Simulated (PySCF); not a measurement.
Spectroscopy problems

Theoretical values (PySCF 2.14): geometry: GFN2-xTB, GIAO PBE0/pcSseg-1 shieldings. Gas phase, non-relativistic Hamiltonian, a single conformation, rapidly exchanging positions averaged.

Scale: 1H and 13C vs TMS (reference shieldings calculated alike). Splittings of carbon signals by F and P are missing where no couplings were computed. Where no couplings were computed, multiplicities follow the n + 1 count of equivalent neighbours, and m marks all less simple cases (inequivalent or close neighbours, rings, F or P nearby). Shifts are as computed. Against solution values, carbons near 30 ppm lie about +3 ppm off and those near 130 ppm about +5 ppm. Of 1309 compounds with measured shifts, 239 miss one by over three times the rms of a fit or turn the order of signals round; such compounds aren't used in these exercises.

Problem. C$_{4}$H$_{11}$NSi. 1H NMR (500 MHz, computed): δ 8.75 (m, 1H), 8.70 (m, 1H), 4.88 (d, 2H), 1.24 (d, 6H), 0.94 (m, 1H). 13C{1H} NMR (computed): δ 171.0 (CH2), 20.6 (CH3), 19.9 (CH). Identify the compound.

Solution. `C=N[SiH2]C(C)C`. Rings plus π bonds: 1 (no ring in the answer). 3 carbon signals for 4 carbons: some carbons are equivalent by symmetry or fast rotation. Carbon types of the structure: 1 × CH, 1 × CH2, 2 × CH3, leaving 2 H on heteroatoms. δC 171.0: C=N carbon. δC 20.6: methyl carbon; a saturated carbon with 1 carbon neighbour and no heteroatom attached. δH 8.75, 8.70: hydrogen on a C=N carbon. δH 1.24: hydrogen on a methyl carbon.

This is the structure that produced the data.

Problem. C$_{2}$H$_{5}$F$_{3}$OSi. 1H NMR (600 MHz, computed): δ 4.08 (m, 3H), 4.07 (m, 2H). 13C{1H} NMR (computed): δ 131.6, 56.9. Identify the compound.

Solution. SMILES FC(F)(F)OC[SiH3]. Rings plus π bonds: 0. 2 carbon signals for 2 carbons: no two carbons are equivalent. Carbon types of the structure: 1 × C, 1 × CH2, leaving 3 H on heteroatoms. δC 131.6: CF3 carbon; 4 electronegative neighbours deshield it. δC 56.9: sp3 CH2 bonded to O and Si; deshielded by the electronegative neighbour. δH 4.08: hydrogen on a silicon bonded to C. δH 4.07: hydrogen on an sp3 CH2 bonded to O and Si; its carbon carries O, an electronegative neighbour.

This is the structure that produced the data.

Problem. C$_{5}$H$_{10}$OSi. 1H NMR (400 MHz, computed): δ 4.12 (d, 3H), 2.38 (s, 3H), 1.97 (m, 1H), 1.43 (m, 1H), 0.56 (m, 1H), 0.51 (m, 1H). 13C{1H} NMR (computed): δ 217.3 (C), 32.8 (CH3), 26.4 (CH), 23.5 (CH2), 8.2 (CH). Identify the compound.

Solution. `CC(=O)[C@@H]1C[C@@H]1[SiH3]`. Rings plus π bonds: 2 (1 ring in the answer). 5 carbon signals for 5 carbons: no two carbons are equivalent. Carbon types of the structure: 1 × C, 2 × CH, 1 × CH2, 1 × CH3, leaving 3 H on heteroatoms. δC 217.3: ketone carbonyl carbon; the double bond to the heteroatom, with no lone-pair donor beside it, deshields it most. δC 32.8: methyl carbon α to a carbonyl; the adjacent C=O deshields it moderately. δC 26.4, 23.5, 8.2: three-membered-ring carbon; carbons of three-membered rings are unusually shielded. δH 2.38: hydrogen on a methyl carbon α to a carbonyl; α to C=O.

The shifts were computed for this structure.

Cost: 3 timed runs behind this (PBE0/pcSseg-1 NMR shielding; inputs of 12 to 17 atoms) took 30 to 65 s of wall time each, on one thread of Arm Neoverse N1 or Intel Xeon at 2.5 GHz. The hosts were shared, so the times are rough.
